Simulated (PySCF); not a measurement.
H$_{4}$Al$_{2}$F$_{4}$N$_{2}$, singlet, geometry from GFN2-xTB (such geometries of metal compounds can be far from the true shape); B3LYP5/STO-3G in PySCF.

Input for PySCF:
```python
from pyscf import gto, scf, dft

mol = gto.M(
    atom='''
Al    1.33960302   -0.03754370   -0.02290209
Al   -1.33960302    0.03754370    0.02290209
N     0.03897850    1.40301869   -0.02003304
H     0.04165688    2.00172129   -0.84482882
H     0.07019173    2.02423356    0.78734413
F     2.12685349   -0.03881342    1.41993496
F     2.07594863   -0.07897428   -1.49178681
N    -0.03897850   -1.40301869    0.02003304
H    -0.07019173   -2.02423356   -0.78734413
H    -0.04165688   -2.00172129    0.84482882
F    -2.07594863    0.07897428    1.49178681
F    -2.12685349    0.03881342   -1.41993496
''',
    basis='sto-3g',
    verbose=4,
)

mf = dft.RKS(mol)
mf.xc = 'b3lyp5'
mf.grids.atom_grid = (99, 590)
mf.grids.prune = None
mf.kernel()
```

The log (banner, timings and long lists left out):

```
PySCF version 2.14.0

[INPUT] verbose = 4
[INPUT] num. atoms = 12
[INPUT] num. electrons = 80
[INPUT] charge = 0
[INPUT] spin (= nelec alpha-beta = 2S) = 0
[INPUT] symmetry False subgroup None
[INPUT] Mole.unit = angstrom
[INPUT] Symbol           X                Y                Z      unit          X                Y                Z       unit  Magmom
[INPUT]  1 Al     1.339603020000  -0.037543700000  -0.022902090000 AA    2.531482823440  -0.070947310703  -0.043278677780 Bohr   0.0
[INPUT]  2 Al    -1.339603020000   0.037543700000   0.022902090000 AA   -2.531482823440   0.070947310703   0.043278677780 Bohr   0.0
[INPUT]  3 N      0.038978500000   1.403018690000  -0.020033040000 AA    0.073658689746   2.651321071746  -0.037856959042 Bohr   0.0
[INPUT]  4 H      0.041656880000   2.001721290000  -0.844828820000 AA    0.078720094404   3.782705015811  -1.596495091939 Bohr   0.0
[INPUT]  5 H      0.070191730000   2.024233560000   0.787344130000 AA    0.132643145909   3.825247040553   1.487864771484 Bohr   0.0
[INPUT]  6 F      2.126853490000  -0.038813420000   1.419934960000 AA    4.019170603175  -0.073346733758   2.683288189095 Bohr   0.0
[INPUT]  7 F      2.075948630000  -0.078974280000  -1.491786810000 AA    3.922974359366  -0.149239760085  -2.819068507139 Bohr   0.0
[INPUT]  8 N     -0.038978500000  -1.403018690000   0.020033040000 AA   -0.073658689746  -2.651321071746   0.037856959042 Bohr   0.0
[INPUT]  9 H     -0.070191730000  -2.024233560000  -0.787344130000 AA   -0.132643145909  -3.825247040553  -1.487864771484 Bohr   0.0
[INPUT] 10 H     -0.041656880000  -2.001721290000   0.844828820000 AA   -0.078720094404  -3.782705015811   1.596495091939 Bohr   0.0
[INPUT] 11 F     -2.075948630000   0.078974280000   1.491786810000 AA   -3.922974359366   0.149239760085   2.819068507139 Bohr   0.0
[INPUT] 12 F     -2.126853490000   0.038813420000  -1.419934960000 AA   -4.019170603175   0.073346733758  -2.683288189095 Bohr   0.0

nuclear repulsion = 581.328293676154
number of shells = 32
number of NR pGTOs = 156
number of NR cGTOs = 52
basis = sto-3g
ecp = {}

******** <class 'pyscf.dft.rks.RKS'> ********
method = RKS
initial guess = minao
damping factor = 0
level_shift factor = 0
DIIS = <class 'pyscf.scf.diis.CDIIS'>
diis_start_cycle = 1
diis_space = 8
diis_damp = 0
SCF conv_tol = 1e-09
SCF conv_tol_grad = None
SCF max_cycles = 50
direct_scf = True
direct_scf_tol = 1e-13
XC library pyscf.dft.libxc version 7.1.2
    S. Lehtola, C. Steigemann, M. J. T. Oliveira, and M. A. L. Marques,  SoftwareX 7, 1–5 (2018)
XC functionals = b3lyp5
    P. A. M. Dirac,  Math. Proc. Cambridge Philos. Soc. 26, 376 (1930)
    F. Bloch,  Z. Phys. 57, 545 (1929)
    A. D. Becke,  Phys. Rev. A 38, 3098 (1988)
    C. Lee, W. Yang, and R. G. Parr,  Phys. Rev. B 37, 785 (1988)
    B. Miehlich, A. Savin, H. Stoll, and H. Preuss,  Chem. Phys. Lett. 157, 200 (1989)
    S. H. Vosko, L. Wilk, and M. Nusair,  Can. J. Phys. 58, 1200 (1980)
radial grids:
    Treutler-Ahlrichs [JCP 102, 346 (1995); DOI:10.1063/1.469408] (M4) radial grids

becke partition: Becke, JCP 88, 2547 (1988); DOI:10.1063/1.454033
pruning grids: None
grids dens level: 3
symmetrized grids: False
atomic radii adjust function: <function treutler_atomic_radii_adjust>
User specified grid scheme (99, 590)
small_rho_cutoff = 0
Set gradient conv threshold to 3.16228e-05
Initial guess from minao.
tot grids = 700920
init E= -983.251164359649
  HOMO = -0.485891158838873  LUMO = -0.0606600262276299  gap/eV = 11.57113
cycle= 1 E= -982.720968391108  delta_E= 0.53  |g|= 0.89  |ddm|= 4.23
  HOMO = 0.0233180456153745  LUMO = 0.2714100988034  gap/eV = 6.75093
cycle= 2 E= -982.743846990531  delta_E= -0.0229  |g|= 0.969  |ddm|= 2.97
  HOMO = -0.110682030945029  LUMO = 0.275535872902753  gap/eV = 10.50952
cycle= 3 E= -983.051876867209  delta_E= -0.308  |g|= 0.137  |ddm|= 1.53
  HOMO = -0.108189769912741  LUMO = 0.258969484650024  gap/eV = 9.99091
cycle= 4 E= -983.057246701352  delta_E= -0.00537  |g|= 0.0336  |ddm|= 0.229
  HOMO = -0.114823315110805  LUMO = 0.259345718068448  gap/eV = 10.18166
cycle= 5 E= -983.057613861264  delta_E= -0.000367  |g|= 0.00152  |ddm|= 0.0515
  HOMO = -0.114559188664492  LUMO = 0.259700363252097  gap/eV = 10.18412
cycle= 6 E= -983.057614763253  delta_E= -9.02e-07  |g|= 0.000106  |ddm|= 0.00277
  HOMO = -0.114587838169826  LUMO = 0.259701164372658  gap/eV = 10.18492
cycle= 7 E= -983.057614768121  delta_E= -4.87e-09  |g|= 2.31e-05  |ddm|= 0.000271
  HOMO = -0.114583214791543  LUMO = 0.259700359594163  gap/eV = 10.18477
cycle= 8 E= -983.057614768327  delta_E= -2.06e-10  |g|= 1.4e-06  |ddm|= 3.77e-05
  HOMO = -0.114582649931303  LUMO = 0.259700211584293  gap/eV = 10.18476
Extra cycle  E= -983.057614768327  delta_E=    0  |g|= 1.6e-06  |ddm|= 4.9e-06
converged SCF energy = -983.057614768327
```
